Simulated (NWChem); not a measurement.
System: GaAsH5F; SMILES of its parts [AsH3].[F][GaH2]

NWChem input:

```
start job
memory heap 200 mb stack 900 mb global 1100 mb
geometry units angstroms
  Ga    -0.630137     0.154185     1.104331
  H      0.141857    -0.538843     2.240235
  H     -1.951468    -0.319029     0.448436
  F     -0.382115     1.876622     1.020385
  As     0.686588    -0.582385    -1.238835
  H      1.731909    -0.690759    -2.314572
  H     -0.040331     0.455382    -2.023040
  H     -0.125659    -1.654850    -1.890362
end
basis spherical
  * library def2-svp
end
dft
  xc xpbe96 cpbe96
  disp vdw 4
  iterations 150
end
driver
  maxiter 120
end
task dft optimize
task dft freq
```

Parts of the log:

```
             Northwest Computational Chemistry Package (NWChem) 7.3.0
             --------------------------------------------------------

 C1  symmetry detected

                             Geometry "geometry" -> ""
                             -------------------------

 Output coordinates in angstroms (scale by  1.889725989 to convert to a.u.)

  No.       Tag          Charge          X              Y              Z
 ---- ---------------- ---------- -------------- -------------- --------------
    1 Ga                  31.0000    -0.38268681     1.23068821     0.01100431
    2 H                    1.0000    -1.14376169     1.53378634     1.31309378
    3 H                    1.0000    -0.98503234     1.06875297    -1.40709378
    4 F                    9.0000     1.27537861     1.76563427     0.01268669
    5 As                  33.0000     0.05562763    -1.52139489     0.03642282
    6 H                    1.0000     0.59110534    -2.87774974     0.40414030
    7 H                    1.0000     1.03252626    -1.41829960    -1.08401883
    8 H                    1.0000    -0.94566545    -2.14250149    -0.88338833

 Effective nuclear repulsion energy (a.u.)     412.8879596020

                                Z-matrix (autoz)
                                --------

 Units are Angstrom for bonds and degrees for angles

      Type          Name      I     J     K     L     M      Value
      ----------- --------  ----- ----- ----- ----- ----- ----------
    1 Stretch                  1     2                       1.53836
    2 Stretch                  1     3                       1.54921
    3 Stretch                  1     4                       1.74223
    4 Stretch                  1     5                       2.78688
    5 Stretch                  5     6                       1.50388
    6 Stretch                  5     7                       1.49008
    7 Stretch                  5     8                       1.49480
    8 Bend                     1     5     6               161.59942
    9 Bend                     1     5     7                91.60044
   10 Bend                     1     5     8               107.41909
   11 Bend                     2     1     3               127.08665
   12 Bend                     2     1     4               114.17467
   13 Bend                     2     1     5               105.34658
   14 Bend                     3     1     4               113.76621
   15 Bend                     3     1     5                88.06747
   16 Bend                     4     1     5                98.83122
   17 Bend                     6     5     7                90.73465
   18 Bend                     6     5     8                90.81460
   19 Bend                     7     5     8                90.29840
   20 Torsion                  2     1     5     6         -69.97653
   21 Torsion                  2     1     5     7        -167.13555
   22 Torsion                  2     1     5     8         102.04929
   23 Torsion                  3     1     5     6         161.96866
   24 Torsion                  3     1     5     7          64.80964
   25 Torsion                  3     1     5     8         -26.00552
   26 Torsion                  4     1     5     6          48.21342
   27 Torsion                  4     1     5     7         -48.94561
   28 Torsion                  4     1     5     8        -139.76076

  pbe96 is a nonlocal functional; adding pw91lda local functional.

                           NWChem Geometry Optimization
                           ----------------------------

[...]

      ----------------------
      Optimization converged
      ----------------------

  Step       Energy      Delta E   Gmax     Grms     Xrms     Xmax
  ---- ---------------- -------- -------- -------- -------- --------
@   25   -4262.25784695 -6.3D-08  0.00003  0.00001  0.00076  0.00166
                                     ok       ok       ok       ok

                                Z-matrix (autoz)
                                --------

 Units are Angstrom for bonds and degrees for angles

      Type          Name      I     J     K     L     M      Value     Gradient
      ----------- --------  ----- ----- ----- ----- ----- ---------- ----------
    1 Stretch                  1     2                       1.57548   -0.00002
    2 Stretch                  1     3                       1.57552    0.00001
    3 Stretch                  1     4                       1.80767   -0.00003
    4 Stretch                  1     5                       2.69542   -0.00002
    5 Stretch                  5     6                       1.52313   -0.00002
    6 Stretch                  5     7                       1.52310    0.00000
    7 Stretch                  5     8                       1.53125   -0.00001
    8 Bend                     1     5     6               111.70160    0.00001
    9 Bend                     1     5     7               111.63055   -0.00001
   10 Bend                     1     5     8               136.36418   -0.00000
   11 Bend                     2     1     3               129.91669   -0.00001
   12 Bend                     2     1     4               113.31324    0.00001
   13 Bend                     2     1     5               102.14019    0.00001
   14 Bend                     3     1     4               113.30629    0.00000
   15 Bend                     3     1     5               102.11663    0.00001
   16 Bend                     4     1     5                81.03517   -0.00001
   17 Bend                     6     5     7                96.36962    0.00000
   18 Bend                     6     5     8                96.64003   -0.00001
   19 Bend                     7     5     8                96.67224    0.00001
   20 Torsion                  2     1     5     6         -58.71625    0.00000
   21 Torsion                  2     1     5     7        -165.35090   -0.00000
   22 Torsion                  2     1     5     8          67.99229   -0.00001
   23 Torsion                  3     1     5     6         165.43621    0.00001
   24 Torsion                  3     1     5     7          58.80155    0.00000
   25 Torsion                  3     1     5     8         -67.85525   -0.00000
   26 Torsion                  4     1     5     6          53.36256    0.00000
   27 Torsion                  4     1     5     7         -53.27209   -0.00000
   28 Torsion                  4     1     5     8        -179.92889   -0.00000

[...]

 Rotational Constants
 --------------------
 A=   0.281796 cm-1  (  0.405433 K)
 B=   0.053992 cm-1  (  0.077681 K)
 C=   0.047005 cm-1  (  0.067628 K)

 Temperature                      =   298.15K
 frequency scaling parameter      =   1.0000

 Zero-Point correction to Energy  =   24.279 kcal/mol  (  0.038692 au)
 Thermal correction to Energy     =   28.701 kcal/mol  (  0.045739 au)
 Thermal correction to Enthalpy   =   29.294 kcal/mol  (  0.046682 au)

 Total Entropy                    =   85.212 cal/mol-K
   - Translational                =   41.244 cal/mol-K (mol. weight = 167.8848)
   - Rotational                   =   27.202 cal/mol-K (symmetry #  =        1)
   - Vibrational                  =   16.766 cal/mol-K

 Cv (constant volume heat capacity) =   22.147 cal/mol-K
   - Translational                  =    2.979 cal/mol-K
   - Rotational                     =    2.979 cal/mol-K
   - Vibrational                    =   16.188 cal/mol-K

[normal modes left out]

 ----------------------------------------------------------------------------
 Normal Eigenvalue ||           Projected Infra Red Intensities
  Mode   [cm**-1]  || [atomic units] [(debye/angs)**2] [(KM/mol)] [arbitrary]
 ------ ---------- || -------------- ----------------- ---------- -----------
    1       -0.000 ||    0.001931           0.045         1.882       0.440
    2       -0.000 ||    0.000815           0.019         0.795       0.186
    3       -0.000 ||    0.000721           0.017         0.703       0.165
    4       -0.000 ||    0.000036           0.001         0.035       0.008
    5        0.000 ||    0.000767           0.018         0.747       0.175
    6        0.000 ||    0.000047           0.001         0.046       0.011
    7       75.996 ||    0.010885           0.251        10.612       2.482
    8      107.932 ||    0.000262           0.006         0.256       0.060
    9      131.730 ||    0.017878           0.412        17.429       4.077
   10      209.128 ||    0.000005           0.000         0.005       0.001
   11      296.112 ||    0.000126           0.003         0.123       0.029
   12      407.611 ||    0.001985           0.046         1.935       0.453
   13      505.087 ||    0.050012           1.154        48.754      11.405
   14      612.519 ||    0.169000           3.899       164.750      38.541
   15      630.550 ||    0.171577           3.958       167.261      39.129
   16      709.971 ||    0.088066           2.032        85.851      20.084
   17      883.253 ||    0.059269           1.367        57.778      13.517
   18      974.496 ||    0.008319           0.192         8.110       1.897
   19      975.442 ||    0.008037           0.185         7.835       1.833
   20     1920.569 ||    0.059140           1.364        57.653      13.487
   21     1928.776 ||    0.224949           5.190       219.291      51.301
   22     2171.987 ||    0.106412           2.455       103.736      24.268
   23     2218.551 ||    0.035798           0.826        34.897       8.164
   24     2232.071 ||    0.036341           0.838        35.427       8.288
 ----------------------------------------------------------------------------
```

Level: PBE-D3(BJ)/def2-SVP.
